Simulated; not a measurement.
Nd4+, configuration [Xe] 4f2 (the NIST ground configuration). Method: Dirac Kohn-Sham, PBE, spin-unpolarised, spherical densities, finite nucleus; open shells fill j = l - 1/2 first; Fermi nuclear charge, rms radius 4.9123 fm; computed with a radial shooting solver on a logarithmic mesh with Libxc functionals.

Radial electron density D(r) = 4 pi r^2 rho(r):

```
   r/bohr * D(r) (the largest magnitude, 103, reaches the edge; | marks zero)
 0.001118 | *
 0.001479 |  *
 0.001972 |    *
 0.002609 |       *
  0.00348 |           *
 0.004642 |                 *
 0.006142 |                       *
 0.008192 |                               *
  0.01093 |                                      *
  0.01446 |                                          *
  0.01928 |                                          *
  0.02551 |                                       *
  0.03403 |                                     *
  0.04538 |                                           *
  0.06005 |                                                    *
  0.08009 |                                                      *
   0.1068 |                                             *
   0.1413 |                                         *
   0.1885 |                                               *
   0.2494 |                                          *
   0.3327 |                       *
   0.4437 |                  *
   0.5871 |                    *
    0.783 |             *
    1.036 |      *
    1.382 |    *
    1.843 |  *
    2.438 |*
    3.252 *
    4.338 *
```

D(r) has 4 maxima, at r = 0.0166, 0.0728, 0.204, 0.564 bohr, and minima at 0.0319, 0.135, 0.410 bohr, inside which lie 2.01, 11.19, 29.03 electrons.

The calculation behind this needed 0.15 s of wall time on one thread (processor not recorded).
